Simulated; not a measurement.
CH₄N₂Si (`C1=N[SiH2]N1`). Charge 0, multiplicity 1.

```csv
atom,x (Å),y (Å),z (Å)
C1,-0.769,0.707,0.457
N2,-1.177,-0.513,0.599
Si3,0.291,-0.955,-0.268
N4,0.371,0.810,-0.328
H5,-1.255,1.593,0.877
H6,1.357,-1.594,0.540
H7,0.172,-1.632,-1.582
H8,1.011,1.585,-0.296
```

Task: List the harmonic frequencies (cm⁻¹, unscaled) at PBE0-D4/def2-TZVP. (Estimate.)

Result: the program gave: 245, 422, 601, 649, 671, 693, 776, 927, 975, 1000, 1100, 1248, 1327, 1570, 2243, 2250, 3093, 3659.

Task: Is this a minimum?

Result: Yes, all 18 modes are real.

Task: Give the ideal-gas thermochemistry at 298.15 K and 1 bar (rigid rotor, harmonic oscillator; point group C1, symmetry number 1).

Result: Zero-point energy 140.3 kJ/mol; H(298) − E = 154.3 kJ/mol; entropy 282.6 J/(mol·K), of which translation 162.2, rotation 100.2, vibration 20.1; G(298) − E = 70.1 kJ/mol.

Wall times of runs on this molecule (8 atoms): PBE0-D4/def2-TZVP relaxation, 30 s; PBE0-D4/def2-TZVP vibrational analysis, 78 s. They ran on 2 threads of Arm Neoverse V2. The hosts were shared, so the times are rough. The program was a development build.
